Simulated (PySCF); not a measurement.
Isomers of C2H4BN. Gas-phase values, no solvent. One relaxed conformer stands for each flexible species; it need not be the lowest. Strings in code marks are SMILES.

Quantity: electronic energy of isomers of C2H4BN relative to `C=CB=N`, in kcal/mol.

Level 1: M06-2X/6-31G* // CAM-B3LYP-D3(BJ)/def2-TZVP (PySCF)
Level 2: PBE/6-31G* // CAM-B3LYP-D3(BJ)/def2-TZVP (PySCF)
Level 3: SVWN5/6-31G* // CAM-B3LYP-D3(BJ)/def2-TZVP (PySCF)
Level 4: HF/3-21G // CAM-B3LYP-D3(BJ)/def2-TZVP (PySCF)

```json
[
 {"species": "`BC#CN`", "level 2": "35.7", "level 3": "35.4", "level 4": "37.5"},
 {"species": "`[H]/B=C/N=C`", "level 2": "58.6", "level 3": "60.2", "level 4": "76.3"},
 {"species": "`B=NC=C`", "level 2": "2.91", "level 3": "1.29", "level 4": "13.4"}
]
```

### Question
What does level 1 give for each, and how far do the other levels lie from it on average?

### Answer

- `BC#CN`: 38.4
- `[H]/B=C/N=C`: 61.2
- `B=NC=C`: 3.73
Mean absolute difference from level 1, which has limits of its own, over these rows (drawn at random from the members that have all these levels): level 2 2.02 kcal/mol, level 3 2.13 kcal/mol, level 4 8.59 kcal/mol.
